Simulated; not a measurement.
The numbers below are computed, except where a source is named.
Po LVIII, configuration [Ar] 3d9.

Level of theory: Dirac Kohn-Sham, PBE, spin-unpolarised, spherical densities, finite nucleus; open shells fill j = l - 1/2 first; Fermi nuclear charge, rms radius 5.5628 fm (a radial shooting solver on a logarithmic mesh with Libxc functionals).

Energy parts (hartree):
part                       energy
total                 -19485.5403
kinetic                23233.4632
electron-nucleus      -45526.0921
Hartree                 3082.1116
exchange-correlation    -275.0230

Orbitals (lengths in bohr, moments of r in powers of bohr):
| orbital | occ. | eigenvalue (hartree) | <r^4> |
|---|---|---|---|
| 1s1/2 | 2 | -3548.047 | 3.136e-07 |
| 2s1/2 | 2 | -742.5183 | 0.00004384 |
| 2p1/2 | 2 | -719.7055 | 0.00002561 |
| 2p3/2 | 4 | -628.8302 | 0.00004233 |
| 3s1/2 | 2 | -267.3845 | 0.001421 |
| 3p1/2 | 2 | -257.4395 | 0.001206 |
| 3p3/2 | 4 | -235.7613 | 0.001695 |
| 3d3/2 | 4 | -220.1657 | 0.001056 |
| 3d5/2 | 5 | -215.4731 | 0.001167 |
| 4s1/2 | 0 | -134.6574 | 0.01849 |
| 4p1/2 | 0 | -130.3358 | 0.01772 |
| 4p3/2 | 0 | -122.5884 | 0.02262 |

The highest occupied level is 3d5/2 at -5863.3 eV. Summed over all electrons, <r^2> = 0.5174 bohr^2, which gives a Langevin (diamagnetic) susceptibility term of -0.41 x 10^-6 cm^3/mol. The density falls to 0.001 e/bohr^3 at r = 0.56 bohr.

Timing: the run behind this took 0.11 s (wall time) on one thread (processor not recorded).
